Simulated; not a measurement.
All-electron atom: the protactinium ion Pa36+ in [Kr] 4d10 4f9 (the NIST ground configuration).

All-electron calculation, Dirac Kohn-Sham, PBE, spin-unpolarised, spherical densities, finite nucleus; open shells fill j = l - 1/2 first; Fermi nuclear charge, rms radius 5.6995 fm. Program: a radial shooting solver on a logarithmic mesh with Libxc functionals.

Energy parts (eV):
total: -723712.02
kinetic: 883357.80
electron-nucleus: -1791845.86
Hartree: 196143.67
exchange-correlation: -11367.63

Orbitals (lengths in bohr, moments of r in powers of bohr; <r^-3> diverges for s and p1/2):
orbital	occ.	eigenvalue (eV)	<r^-3>
1s1/2	2	-113922.5	-
2s1/2	2	-22229.13	-
2p1/2	2	-21495.51	-
2p3/2	4	-17867.91	33980
3s1/2	2	-6524.194	-
3p1/2	2	-6187.745	-
3p3/2	4	-5349.162	8452
3d3/2	4	-4809.256	1502
3d5/2	6	-4637.689	1164
4s1/2	2	-2510.435	-
4p1/2	2	-2358.189	-
4p3/2	4	-2123.712	2417
4d3/2	4	-1879.732	412.1
4d5/2	6	-1834.417	313.2
4f5/2	6	-1521.526	81.08
4f7/2	3	-1508.792	76.37

The highest occupied level is 4f7/2 at -1508.8 eV. Summed over all electrons, <r^2> = 3.922 bohr^2, which gives a Langevin (diamagnetic) susceptibility term of -3.11 x 10^-6 cm^3/mol.

Run time: the run behind this needed 0.16 s on one thread (processor not recorded).
